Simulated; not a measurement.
Species: Pr4+. Configuration: [Xe] 4f0.5 6s0.5 (fractional occupations, a model configuration).

All-electron calculation, Dirac Kohn-Sham, PBE, spin-unpolarised, spherical densities, finite nucleus; open shells fill j = l - 1/2 first; Fermi nuclear charge, rms radius 4.8919 fm. Program: a radial shooting solver on a logarithmic mesh with Libxc functionals.

Energy parts (Ry):
part                       energy
total                 -18477.8899
kinetic                19874.8889
electron-nucleus      -44861.7519
Hartree                 6938.1159
exchange-correlation    -429.1428

Orbitals (lengths in bohr, moments of r in powers of bohr; r(max) is where P^2 peaks; r(90%) holds 90 % of the orbital's charge):
orbital  occ.  eigenvalue (Ry)  r(90%)   r(max)      <r^2>      <r^4>
1s1/2       2        -3074.482  0.0435  0.01541  0.0007896  1.646e-06
2s1/2       2        -498.0005   0.159  0.08741    0.01248  0.0002692
2p1/2       2        -470.8845   0.142  0.06651   0.009134  0.0001689
2p3/2       4        -435.4526   0.150  0.07186    0.01039  0.0002123
3s1/2       2        -110.9771   0.400   0.2493    0.08469    0.01087
3p1/2       2        -99.44479   0.393   0.2362    0.07965    0.01008
3p3/2       4        -92.42814   0.410   0.2477    0.08708    0.01197
3d3/2       4        -72.29711   0.384   0.1987    0.07100   0.009076
3d5/2       6        -70.78641   0.389   0.2020    0.07310   0.009576
4s1/2       2        -25.45824   0.888   0.5779     0.4317     0.2701
4p1/2       2        -21.12229   0.922   0.5858     0.4583     0.3126
4p3/2       4        -19.58018   0.961   0.6100     0.4975     0.3682
4d3/2       4        -12.43633    1.06   0.6263     0.5797     0.5394
4d5/2       6        -12.16015    1.07   0.6341     0.5947     0.5676
5s1/2       2         -6.20118    2.01    1.303      2.226      7.071
5p1/2       2         -4.91451    2.21    1.402      2.663      10.32
5p3/2       4         -4.64595    2.30    1.460      2.884      12.08
4f5/2     0.5         -3.98465    1.48   0.6501     0.9994      2.146
4f7/2       0         -3.94970    1.49   0.6539      1.013      2.205
6s1/2     0.5         -2.29410    4.22    2.860      10.07      139.2

The highest occupied level is 6s1/2 at -31.213 eV. The configuration is held as typed, so some empty levels lie below it. The density falls to 0.001 e/bohr^3 at r = 3.72 bohr. The electron density at the nucleus is 4.17e+05 e/bohr^3. Summed over all electrons, <r^2> = 37.99 bohr^2, which gives a Langevin (diamagnetic) susceptibility term of -30.1 x 10^-6 cm^3/mol.

Cost: the calculation behind this needed 0.19 s on one thread (processor not recorded).
